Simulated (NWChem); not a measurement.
System: Al2H2Cl4; SMILES of its parts [AlH]([Cl])[Cl].[Cl][AlH][Cl]

NWChem input:

```
start job
memory heap 200 mb stack 900 mb global 1100 mb
geometry units angstroms noautoz
  Al     0.000000     1.280861     0.000000
  Al     0.000000    -1.280861     0.000000
  H      0.000000     0.000000     1.165992
  Cl     1.844861     2.253116     0.000000
  Cl    -1.844861     2.253116     0.000000
  H      0.000000     0.000000    -1.165992
  Cl     1.844861    -2.253116     0.000000
  Cl    -1.844861    -2.253116     0.000000
end
basis spherical
  * library 6-31g*
end
dft
  xc rpbe cpbe96
  iterations 150
  mulliken
end
task dft energy
```

The geometry was optimised at PBE0/def2-SVP.

**Question.** Predict the main results of this run. (RPBE/6-31G* (spherical d).) Quantities: energy (Ha); highest occupied level (eV); orbital gap (eV).

**Answer.** 
* **energy (Ha)**: -2326.80
* **highest occupied level (eV)**: -8.08
* **orbital gap (eV)**: 5.49
